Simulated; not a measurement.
Input (RI-MP2/cc-pVQZ):
A basis named .json is the Basis Set Exchange file of that set.

Input:
```yaml
crystal:
  periodic: [false, false, false]
  atoms:
    - {symbol: C, position_ang: [2.86986742, 0.71689962, 0.49084028]}
    - {symbol: C, position_ang: [1.44648068, 0.26115729, 0.80006796]}
    - {symbol: C, position_ang: [0.58028547, 0.17022277, -0.45374806]}
    - {symbol: C, position_ang: [-0.90897695, -0.17235350, -0.22269946]}
    - {symbol: C, position_ang: [-1.57084396, 0.89809570, 0.58238434]}
    - {symbol: C, position_ang: [-1.06203455, -1.53292615, 0.47344916]}
    - {symbol: C, position_ang: [-1.59646956, -0.25022653, -1.60739975]}
    - {symbol: H, position_ang: [2.87415785, 1.70750202, 0.02948812]}
    - {symbol: H, position_ang: [3.36179843, 0.02959933, -0.20213970]}
    - {symbol: H, position_ang: [3.47855209, 0.76832341, 1.39551833]}
    - {symbol: H, position_ang: [0.98337614, 0.95274501, 1.50988539]}
    - {symbol: H, position_ang: [1.48062202, -0.71083094, 1.29857382]}
    - {symbol: H, position_ang: [1.00647349, -0.57661749, -1.13251120]}
    - {symbol: H, position_ang: [0.62846082, 1.12676277, -0.98612644]}
    - {symbol: H, position_ang: [-1.33879623, 1.94031019, 0.40227478]}
    - {symbol: H, position_ang: [-2.40820374, 0.67171464, 1.22922843]}
    - {symbol: H, position_ang: [-0.55909734, -2.31781251, -0.09608359]}
    - {symbol: H, position_ang: [-0.64212304, -1.51921043, 1.47916895]}
    - {symbol: H, position_ang: [-2.11700828, -1.80235664, 0.55680419]}
    - {symbol: H, position_ang: [-1.50416988, 0.69664611, -2.14212201]}
    - {symbol: H, position_ang: [-1.13572481, -1.03286583, -2.21661623]}
    - {symbol: H, position_ang: [-2.65816862, -0.47912480, -1.50270987]}
basis:
  gaussian:
    orbitals: cc-pVQZ
    fitting: {mean_field: def2-universal-jkfit, correlation: cc-pVQZ-RIFIT.json}
magnetization: {spin_polarized: true, initial_magnetization: 1}
correlation: {method: mp2, electrons: outside_noble_gas}
```

Output:

```
Functional definition: HF
integrals: 3.35 GiB planned
795 factors; integrals over basis functions are off by at most 3.9e0 eV
3.12 GiB of device memory are held for the factors and their scratch space
mean field: 6.87 GiB planned
mean field evaluation 1: about -7445.9049 eV, gradient 3.3e1 eV
mean field evaluation 2: about -7451.5649 eV, gradient 1.3e1 eV
mean field evaluation 4: about -7452.6307 eV, gradient 1.0e0 eV
mean field evaluation 8: about -7452.6428 eV, gradient 2.6e-6 eV
mean field -7452.64275393 eV, -273.8795696242 hartree, gradient 2.6e-6 eV, S^2 0.763284; 0 other end points of the search recorded, 0 dependent functions left out
7 core orbitals not correlated
1749 factors; their error is unknown
reference -7452.64275393 eV, -273.8795696242 hartree; 22, 21 occupied and 806, 807 virtual orbitals, 1749 factors
second order -34.94180772 eV of doubles, -0.00000000 eV of singles
Total energy: -7487.58456165 eV, -275.1636573736 hartree
```

It need not be the lowest isomer of its formula.
